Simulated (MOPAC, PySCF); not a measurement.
W3O9 started as a ring, neutral singlet in the gas phase. The multiplicity was assumed; other spin states weren't computed. In the def2 sets core potentials replace the inner electrons of W. The geometry has D3h symmetry (within 0.05 Å) and had no frequency check at the DFT level, so a distortion to lower symmetry isn't ruled out.

Z-matrix (Å, degrees):
```
O
W 1 1.9179
O 2 1.7202 1 111.37
O 2 1.7202 3 107.25 1 122.09
W 1 1.9179 2 135.82 3 -120.24
O 5 1.7202 1 111.37 2 120.28
O 5 1.7202 6 107.24 1 -122.08
O 5 1.9180 6 111.37 7 -122.07
O 2 1.9180 3 111.36 4 122.06
W 9 1.9180 2 135.76 3 120.09
O 10 1.7201 9 111.35 2 120.33
O 10 1.7201 11 107.24 9 -122.04
```
Charge 0, multiplicity 1.

All levels are single points at this geometry (PBE-D3(BJ)/def2-SVP); Pople sets use spherical d functions. Orbital energies aren't observables, and empty levels follow the basis.

PBE/6-31G* (LANL2DZ on W) in PySCF gives HOMO (eV) = -8.26.

Problem. Estimate the HOMO (eV) from each of these levels: B3LYP-D3(BJ)/def2-SVP in PySCF; PBE-D3(BJ)/def2-SVP in PySCF; TPSSh-D3(BJ)/def2-SVP in PySCF; B3LYP/6-31G* (LANL2DZ on W) in PySCF; HF/6-31G* (LANL2DZ on W) in PySCF; PM6 in MOPAC; PM7 in MOPAC.

Solution. 
| level | HOMO (eV) |
|---|---|
| B3LYP-D3(BJ)/def2-SVP in PySCF | -9.69 |
| PBE-D3(BJ)/def2-SVP in PySCF | -8.31 |
| TPSSh-D3(BJ)/def2-SVP in PySCF | -9.09 |
| B3LYP/6-31G* (LANL2DZ on W) in PySCF | -9.63 |
| HF/6-31G* (LANL2DZ on W) in PySCF | -14.15 |
| PM6 in MOPAC | -9.90 |
| PM7 in MOPAC | -13.28 |
